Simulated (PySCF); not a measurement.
# Spinor energies of Rn⁵⁹⁺ (radon, charge +59)

Start: [Ar] 3d9; 3d3/2 filled at m_j = -3/2, -1/2, +1/2, +3/2; 3d5/2 filled at m_j = -3/2, -1/2, +1/2, +3/2, +5/2. Calculated with PySCF 2.14 in an even-tempered Gaussian basis (15 s from 18 bohr⁻², ratio 2.8; 13 p from 24 bohr⁻², ratio 2.8; 8 d from 24 bohr⁻², ratio 2.8; 3 f from 85 bohr⁻², ratio 3): generalised Hartree-Fock with the X2C-1e Hamiltonian and a Gaussian nucleus; one run each with spin-orbit coupling (SO) switched off, then screened by Boettger's factors.

| spinor shell | electrons | ε, spin-free (eV) | ε, screened SO (eV) | weight of nominal j (screened SO) | rms radius, screened SO (bohr) |
| --- | --- | --- | --- | --- | --- |
| 1s1/2 | 2 | -102694.8 | -102644.4 | 1.000 | 0.0169 |
| 2s1/2 | 2 | -21806.1 | -21790.2 | 1.000 | 0.0681 |
| 2p1/2 | 2 | -19079.8 | -21101.1 | 1.000 | 0.0573 |
| 2p3/2 | 4 | -19079.8 | -18324.2 | 1.000 | 0.0660 |
| 3s1/2 | 2 | -7904.8 | -7900.2 | 1.000 | 0.170 |
| 3p1/2 | 2 | -7109.8 | -7602.8 | 1.000 | 0.162 |
| 3d3/2 | 4 | -6390.2 | -6475.3 | 0.999 | 0.154 |
| 3d5/2 | 5 | -6390.2 | -6331.1 | 0.999 | 0.158 |

**Question.** Where does 3p3/2 lie, and what is the 3p spin-orbit splitting (screened SO)?

**Answer.** At -6921.0 eV, 681.83 eV above 3p1/2.

```tsv
quantity	spin-free	screened SO
E (hartree)	-20515.87216	-20568.33302
M_J	5/2	5/2
⟨J²⟩	8.750	8.750
⟨L²⟩	6.000	6.122
⟨S²⟩	0.750	0.872
```

Each row is a mean over spinors that exchange with the open shell spreads, by up to 32.067 eV (3p3/2).

Breit and QED terms are absent; they matter most for the inner s and p1/2 levels.

Densities and radii are taken from the X2C orbitals without a picture-change correction, which distorts them close to the nucleus.

Without spin-orbit coupling the j labels of p, d and f shells carry no meaning; the spin-free column gives the mean over the occupied spinors of each nl shell.

Timing: of two timed runs behind this, the shorter took 5.6 s of wall time and the longer 6.5 s, on one thread of Arm Neoverse N1. The hosts were shared with other jobs. Work shared with other runs, such as the integrals, isn't counted.
